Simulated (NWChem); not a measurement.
```json
[
 {"": "A", "SMILES": "O=C=NBF", "formula": "CHBFNO", "geometry optimised at": "PBE-D3(BJ)/def2-SVP"},
 {"": "B", "SMILES": "[Cl][Be][GeH3]", "formula": "BeGeH3Cl", "geometry optimised at": "PBE0/def2-SVP"},
 {"": "C", "SMILES": "N[Si](N)(O)F", "formula": "SiN2H5OF", "geometry optimised at": "PBE0/def2-SVP"},
 {"": "D", "SMILES": "C[O][Au]<-[NH3]", "formula": "CH6AuNO", "geometry optimised at": "PBE-D3(BJ)/def2-SVP"}
]
```

Q: Rank by dipole moment, lowest first, as NWChem gives it at LC-wPBE (HJS exchange hole, range parameter 0.4 per bohr)/def2-SVP; def2 core potentials past Kr. Flexible species stand in one conformer each, which need not be the lowest.

A: B (0.27 D), A (0.90 D), C (1.19 D), D (8.00 D)
